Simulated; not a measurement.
The astatine ion At4+, 81 electrons, occupied as [Xe] 4f14 5d9.5 6s2 6p1 5f0.5 (fractional occupations, a model configuration). Method: scalar-relativistic Kohn-Sham, Wu-Cohen GGA, spin-polarised, spherical densities, finite nucleus; open shells are filled with parallel spins first (spin-orbit coupling, left out, can overturn this in heavy ions); Fermi nuclear charge, rms radius 5.5391 fm; computed with a radial shooting solver on a logarithmic mesh with Libxc functionals. Some entries of the table are withheld. Estimate them.

orbital  occ.  eigenvalue (eV)  <r> (bohr)
1s up       1        -95896.53     0.01529
1s down     1        -95896.50     0.01529
2s up       1        -17424.96     0.06432
2s down     1        -17424.88     0.06432
2p up       3        -14835.40     0.05883
2p down     3        -14835.33     0.05883
3s up       1        -4286.564      0.1659
3s down     1        -4286.503      0.1659
3p up       3        -3551.456      0.1685
3p down     3        -3551.391      0.1685
3d up       5        -2833.710      0.1528
3d down     5        -2833.631      0.1528
4s up       1        -1044.692      0.3634
4s down     1        -1044.586      0.3634
4p up       3        -803.7849      0.3884
4p down     3        -803.6814      0.3884
4d up       5        -534.9303      0.4064
4d down     5        -534.8135      0.4063
4f up       7        -240.7838      0.4175
4f down     7        -240.6456      0.4174
5s up       1        -232.0854      0.7872
5s down     1        -231.6006      0.7868
5p up       3        -162.2779      0.8916
5p down     3        -161.6999      0.8906
5d up       5         -84.3212       1.102
5d down   4.5         -83.5578       1.098
6s up       1         -60.0557       1.795
6s down     1         -58.6038       1.786
6p up       1         -43.9087       2.139
6p down     0         -42.2854       2.140
6d up       0         -26.6004         (1)
7s up       0              (2)       3.619
6d down     0         -25.1637         (3)
5f up     0.5         -24.2181       2.194
5f down     0         -22.8026       2.195

Answer. 
(1) 6d up <r> (bohr): 2.896
(2) 7s up eigenvalue (eV): -25.2384
(3) 6d down <r> (bohr): 2.932

Run time: the calculation behind this needed 0.31 s on one thread of Arm Neoverse V2. The host was shared with other jobs.
